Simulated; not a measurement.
Reactions of CH8AlNSi (`C[SiH](N)[AlH2]`).

Gas-phase electronic energies from the program, PBE0-D4/def2-TZVP geometries. CCSD(T)/CBS is the MP2 limit (def2-TZVPP, def2-QZVPP) plus CCSD(T) − MP2 in def2-TZVPP, frozen cores. This one scheme is used for every species. Elements past krypton have def2 core potentials. For I outer-core shells are correlated without core-valence functions, which leaves a few kJ/mol of doubt a bond. One conformer a species, not always the lowest.

Order these by ΔE at CCSD(T)/CBS, lowest first. (An estimate is asked.)
A. `C[SiH](N)[AlH2]` + CH₃OH → `CO[SiH](C)N` + `[AlH3]`
B. `C[SiH](N)[AlH2]` + HI → `[AlH2][I]` + `C[SiH2]N`
C. `C[SiH](N)[AlH2]` + `O[SiH2][SiH](O)F` → `CO[SiH2][SiH](O)F` + `N[SiH2][AlH2]`
D. `C[SiH](N)[AlH2]` + H₂ → `N[SiH2][AlH2]` + CH₄
E. `C[SiH](N)[AlH2]` + CH₄ → `C[SiH](C)[AlH2]` + NH₃
F. `C[SiH](N)[AlH2]` → `CN[SiH2][AlH2]`
G. `C[SiH](N)[AlH2]` + `O[SiH3]` → `C[SiH]([AlH2])O[SiH3]` + NH₃
H. `C[SiH](N)[AlH2]` → `NC[SiH2][AlH2]`

B (-41.5 kcal/mol), A (-29.6 kcal/mol), G (-15.3 kcal/mol), D (-6.6 kcal/mol), E (+11.7 kcal/mol), F (+20.5 kcal/mol), C (+23.2 kcal/mol), H (+32.0 kcal/mol).

Largest T1 diagnostic: 0.012, for `O[SiH2][SiH](O)F`.

Wall-clock times of runs on species here: PBE0-D4/def2-TZVP relaxation (18 runs), 0.15 s to 1.9 min each. They ran on 2 to 4 threads of various AMD EPYC and Arm Neoverse processors (where recorded), plus one NVIDIA H100 GPU for 2 of the runs. Some shared hosts and GPUs; development build.
